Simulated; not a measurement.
`F[SiH](F)[Si](F)(F)F` + `N=C=O` → `O=C=N[Si](F)(F)F` + `F[SiH2]F`  (cleavage of the Si–Si bond)

Isolated molecules relaxed with PBE0-D4/def2-TZVP; ΔE leaves out vibrations. CBS: MP2 limit from def2 TZ/QZ plus the TZ coupled-cluster correction, frozen cores. This one scheme is used for every species. DFT in def2-TZVPP. B3LYP here is the variant with VWN-RPA as its local correlation; programs differ in this. One conformer a species, not always the lowest.

`F[SiH](F)[Si](F)(F)F`:

Cartesian coordinates in Å:
```
F 0.505 0.580 -2.111
Si -0.525 -0.017 -1.063
F -1.778 0.953 -0.989
Si 0.507 -0.033 1.043
F -0.480 -0.584 2.145
F 1.778 -0.969 1.035
F 0.970 1.408 1.485
H -0.978 -1.338 -1.546
```

`N=C=O`:

Cartesian coordinates in Å:
```
N 0.232 0.614 0.395
C -0.101 -0.481 0.007
O -0.397 -1.577 -0.233
H 0.266 1.445 -0.169
```

`O=C=N[Si](F)(F)F`:

Cartesian coordinates in Å:
```
O -0.593 -2.968 0.094
C -0.390 -1.829 0.062
N -0.191 -0.651 0.032
Si 0.199 0.963 -0.032
F -1.044 1.835 0.351
F 0.659 1.361 -1.475
F 1.360 1.289 0.967
```

`F[SiH2]F`:

Z-matrix (Å, degrees):
```
Si
F 1 1.586
F 1 1.586 2 108.0
H 1 1.474 2 108.5 3 117.4
H 1 1.474 2 108.5 3 -117.4
```

```json
{"level": "revPBE-D4", "ΔE (kJ/mol)": "-101.2", "difference from CCSD(T)/CBS": "30.6"}
{"level": "r2SCAN-D4", "ΔE (kJ/mol)": "-125.8", "difference from CCSD(T)/CBS": "6.0"}
{"level": "B3LYP-D4", "ΔE (kJ/mol)": "-123.3", "difference from CCSD(T)/CBS": "8.5"}
{"level": "r2SCAN", "ΔE (kJ/mol)": "-126.1", "difference from CCSD(T)/CBS": "5.7"}
{"level": "LC-ωPBE", "ΔE (kJ/mol)": "-122.7", "difference from CCSD(T)/CBS": "9.1"}
{"level": "MP2/def2-SVP", "ΔE (kJ/mol)": "-148.2", "difference from CCSD(T)/CBS": "-16.4"}
{"level": "HF/def2-TZVPP", "ΔE (kJ/mol)": "-160.6", "difference from CCSD(T)/CBS": "-28.8"}
{"level": "MP2/def2-TZVPP", "ΔE (kJ/mol)": "-142.2", "difference from CCSD(T)/CBS": "-10.4"}
{"level": "SCS-MP2/def2-TZVPP", "ΔE (kJ/mol)": "-142.5", "difference from CCSD(T)/CBS": "-10.7"}
{"level": "MP2/CBS(def2)", "ΔE (kJ/mol)": "-139.9", "difference from CCSD(T)/CBS": "-8.1"}
{"level": "CCSD(T)/CBS", "ΔE (kJ/mol)": "-131.8", "difference from CCSD(T)/CBS": "0"}
```

Largest T1 diagnostic among the species: 0.018.

Leaving LDA and LC-ωPBE aside and taking each functional with its dispersion term where it has one, the values, not all of them listed here, spread over 38.3 kJ/mol, from BHLYP-D4 to PBE-D4. LDA lies −8.3 kJ/mol from PBE without D4. From BLYP to BHLYP (50 % exact exchange), in def2-TZVPP and without D4, ΔE moves by −29.5 kJ/mol. At CCSD(T), def2-SVP lies −8.7 kJ/mol from the extrapolated value and def2-TZVPP −2.4 kJ/mol.

CCSD(T)/CBS has its own doubt, a few kJ/mol and more with outer-core shells, so smaller differences from it don't rank the levels.

Wall-clock times of runs on species here (4 to 8 atoms): LC-wPBE/def2-TZVPP single point, 0.55 s on 4 threads; PBE-D4/def2-TZVPP single point (4 runs), 0.55 to 2.2 s each on 2 to 4 threads; BHLYP-D4/def2-TZVPP single point (4 runs), 0.6 to 2.8 s each on 2 to 4 threads; r2SCAN-D4/def2-TZVPP single point (4 runs), 1.1 to 3.1 s each on 2 to 4 threads; PBE0-D4/def2-TZVP relaxation (4 runs), 2.6 to 22 s each on 2 to 4 threads; CCSD(T)/def2-TZVPP single point (4 runs), 1.7 s to 1.9 min each on 2 to 4 threads. They ran on AMD EPYC 9R45 or Arm Neoverse V2 (where recorded). Some hosts were shared, so the times are rough. The program was a development build.
